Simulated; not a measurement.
C4H16N2O3Si2Ti⁺, that is (NMe2)2Ti(OSiH2)2O with one electron fewer. Charge 1, multiplicity 2. Geometry PBE-D4/def2-SVP; atoms count from 1.

```xyz
28

Ti   -0.288    0.020   -0.167
N     0.716   -1.483    0.574
C     0.493   -1.957    1.922
C     1.711   -2.194   -0.195
N     0.950    1.430    0.382
C     0.828    2.102    1.656
C     2.033    1.868   -0.470
O    -0.493   -0.083   -1.933
Si   -1.916   -0.045   -2.907
O    -3.189    0.112   -1.834
Si   -3.468    0.235   -0.190
O    -1.910    0.188    0.548
H     0.180   -3.027    1.917
H    -0.294   -1.366    2.428
H     1.431   -1.900    2.522
H     1.446   -3.274   -0.282
H     1.802   -1.774   -1.215
H     2.706   -2.148    0.307
H    -0.036    1.715    2.231
H     0.689    3.200    1.513
H     1.754    1.972    2.263
H     1.942    2.956   -0.698
H     3.017    1.728    0.037
H     2.039    1.311   -1.427
H    -2.000   -1.347   -3.630
H    -1.826    1.153   -3.789
H    -4.233   -0.948    0.300
H    -4.083    1.554    0.138
```

Single mean-field runs in def2-TZVP are fitted with def2-universal-jkfit.

(1) Estimate the Mulliken populations from the PBE0/def2-TZVP orbitals of the program.

(2) Where does the spin sit?

(3) And the Mayer bond orders between heavy atoms (over 0.3)?

Results:

(1) 
| atom | charge (e) | spin (α − β) | d electrons |
| --- | --- | --- | --- |
| Ti1 | 1.24 | -0.28 | 2.18 |
| N2 | -0.23 | 0.56 | – |
| C3 | -0.31 | -0.03 | – |
| C4 | -0.31 | -0.03 | – |
| N5 | -0.23 | 0.56 | – |
| C6 | -0.31 | -0.03 | – |
| C7 | -0.31 | -0.03 | – |
| O8 | -0.62 | 0.01 | – |
| Si9 | 0.46 | 0.00 | – |
| O10 | -0.38 | 0.00 | – |
| Si11 | 0.46 | 0.00 | – |
| O12 | -0.62 | 0.01 | – |
| H13 | 0.18 | 0.03 | – |
| H14 | 0.17 | 0.00 | – |
| H15 | 0.17 | 0.03 | – |
| H16 | 0.18 | 0.03 | – |
| H17 | 0.17 | 0.00 | – |
| H18 | 0.17 | 0.03 | – |
| H19 | 0.17 | 0.00 | – |
| H20 | 0.18 | 0.03 | – |
| H21 | 0.17 | 0.03 | – |
| H22 | 0.18 | 0.03 | – |
| H23 | 0.17 | 0.03 | – |
| H24 | 0.17 | 0.00 | – |
| H25 | 0.02 | 0.00 | – |
| H26 | 0.02 | 0.00 | – |
| H27 | 0.02 | 0.00 | – |
| H28 | 0.02 | 0.00 | – |
Mulliken values depend strongly on the basis.

(2) Summed by element: Ti -0.28, N 1.11, C -0.12, O 0.02, Si 0.00, H 0.27, of 1 unpaired in all. Largest on single atoms: N2 0.56, N5 0.56, Ti1 -0.28.

(3) Ti1–N2 0.91 (1.95 Å); Ti1–N5 0.91 (1.95 Å); Ti1–O8 1.07 (1.78 Å); Ti1–O12 1.07 (1.78 Å); N2–C3 0.94 (1.45 Å); N2–C4 0.94 (1.44 Å); N5–C6 0.94 (1.45 Å); N5–C7 0.94 (1.45 Å); O8–Si9 0.99 (1.73 Å); Si9–O10 1.16 (1.67 Å); O10–Si11 1.16 (1.67 Å); Si11–O12 0.99 (1.72 Å).
